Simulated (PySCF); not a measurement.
**Distorted geometries of [Sm(MeCN)]3+**

[Sm(MeCN)]3+ (singlet in the valence; each metal's 4f electrons, 5 of them, lie in its core potential, out of spins and levels). PySCF 2.14.0, RKS r2SCAN, Sm lcecp-1-SVP with ECP51, N def2-SVP, C def2-SVP, H def2-SVP; non-relativistic Hamiltonian with scalar-relativistic core potentials where named; density fitting; no spin-orbit coupling. Relaxed geometry:

```xyz
7

Sm    0.0000    0.0000   -0.5071
N     0.0000    0.0000    1.6815
C    -0.0001    0.0000    2.8748
C    -0.0001    0.0000    4.2723
H    -1.0490    0.0000    4.6579
H     0.5244   -0.9084    4.6580
H     0.5244    0.9084    4.6580
```

Question: Order these distorted geometries by energy above the relaxed one, lowest first.
A.
```xyz
7

Sm   -0.0022   -0.0874   -0.4534
N     0.1563   -0.1624    1.4138
C    -0.1846    0.1083    2.5889
C     0.0200    0.1024    4.2525
H    -1.2263   -0.2088    4.9560
H     0.5204   -0.8101    4.8732
H     0.7162    1.0581    4.6643
```
B.
```xyz
7

Sm    0.0291    0.0340   -0.6619
N    -0.0831   -0.0056    1.7645
C     0.0171   -0.0447    2.8634
C     0.1122    0.0335    4.2980
H    -1.0020    0.1997    4.7759
H     0.4629   -1.0198    4.5783
H     0.4635    0.8030    4.6772
```
C.
```xyz
7

Sm   -0.1796    0.3865   -0.5837
N    -0.1014    0.1234    1.6217
C     0.1736   -0.2949    2.9559
C     0.2031    0.0225    4.1712
H    -1.0034   -0.0587    4.4472
H     0.3995   -1.0717    4.9203
H     0.5079    0.8928    4.7627
```

Answer: B (1.99 eV), C (3.53 eV), A (4.69 eV).

Question: Which forces (eV/Å) act in the one that lies 4.69 eV up?

Answer: 
```
Sm  -0.49  0.16 -9.56
N   -1.77  1.51 12.15
C    3.97 -2.62  2.99
C   -2.17  0.35  0.28
H    3.13  1.66 -2.11
H   -0.40  0.56 -2.41
H   -2.26 -1.61 -1.34
```
Forces carry noise of the integration grid, about 0.01 to 0.03 eV/Å.

No frequency check is given that shows the relaxed geometry to be a minimum. An lcecp potential fixes the number of 4f electrons, so in runs with it no electron can move into or out of that shell.

Timing: 4 timed runs behind this (inputs of 7 atoms) took 4.4 to 26 s of wall time each, on 2 threads of Arm Neoverse V1. The hosts were shared with other jobs.
